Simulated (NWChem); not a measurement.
Molecule: C₂H₄FNOSi; SMILES F[Si@@H]1OC(C)=N1

```xyz
10

C     -0.0926    -2.4839     0.3224
C      0.0802    -1.0340     0.0735
N      1.1645    -0.3337     0.0496
Si     0.0842     0.9724    -0.3961
F     -0.1239     2.1825     0.6401
O     -1.0651    -0.3003    -0.1818
H     -0.5868    -2.9488    -0.5440
H      0.8796    -2.9543     0.5054
H     -0.7566    -2.6280     1.1881
H      0.1202     1.5553    -1.7507
```
Atoms are numbered in this order, from 1.

Level: PBE0/def2-SVP (NWChem), optimised geometry, unscaled harmonic frequencies. 

| frequency (cm⁻¹) | IR intensity (km/mol) |
|---|---|
| 110 | 1.5 |
| 137 | 0.8 |
| 237 | 1.7 |
| 347 | 30.1 |
| 369 | 12.6 |
| 566 | 17.5 |
| 625 | 45.2 |
| 656 | 20.6 |
| 705 | 5.4 |
| 836 | 55.8 |
| 852 | 42.9 |
| 949 | 179.9 |
| 999 | 140.2 |
| 1033 | 80.8 |
| 1043 | 6.9 |
| 1288 | 132.6 |
| 1388 | 66.3 |
| 1430 | 15.9 |
| 1437 | 12.6 |
| 1683 | 233.3 |
| 2339 | 107.0 |
| 3075 | 0.2 |
| 3165 | 0.2 |
| 3218 | 0.6 |

```yaml
zero_point_energy: 40.7 kcal/mol
thermal correction to the enthalpy at 298.15 K (with zero-point energy): 45.3 kcal/mol
heat capacity Cv: 21.7 cal/(mol K)
entropy at 298.15 K and 1 atm (symmetry number 1): 79.1 cal/(mol K)
dipole_moment: 1.72 D
```

Rigid rotor and harmonic oscillator.
